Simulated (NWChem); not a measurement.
System: InNH5O2Cl; SMILES of its parts N.[OH][In]([OH])[Cl]

```xyz
10

In    -0.1242     0.1776    -0.1556
Cl     0.1480    -2.1740     0.0161
O      1.2249     1.2256    -1.2149
H      1.1200     1.1611    -2.1695
O     -1.9601     0.9038     0.1966
H     -2.6182     0.1999     0.2098
N      1.0337     0.9442     1.6713
H      1.7650     1.5177     1.2453
H      1.4724     0.2035     2.2176
H      0.4756     1.5267     2.2950
```
Atoms are numbered in this order, from 1.

Computed with NWChem. Geometry: optimised at PBE0/def2-SVP. Not confirmed as a minimum by frequencies. def2 effective core potentials on In; no spin-orbit coupling. Level PBE/def2-SVP: energy and gradient; each run changes one setting, and changes count from the defaults (medium grid, exact Coulomb integrals, symmetry on).

Q: Which setting moves the energy most, and by about how much (coarse grid; extra-fine grid; defaults; Coulomb fitting, Weigend set; symmetry off)?

A: Coulomb fitting, Weigend set, by about 600 μHa.
```
setting                       size of the energy change (μHa)  largest change of a gradient component (μHa/bohr)  time, defaults = 1 (rough)
----------------------------  -------------------------------  -------------------------------------------------  --------------------------
defaults                                                 < 10                                               < 30                     about 1
extra-fine grid                                          < 10                                                 80                           2
coarse grid                                                30                                               1000                     about 1
Coulomb fitting, Weigend set                              600                                                100                         0.4
symmetry off                                             < 10                                        other frame                     about 1
```
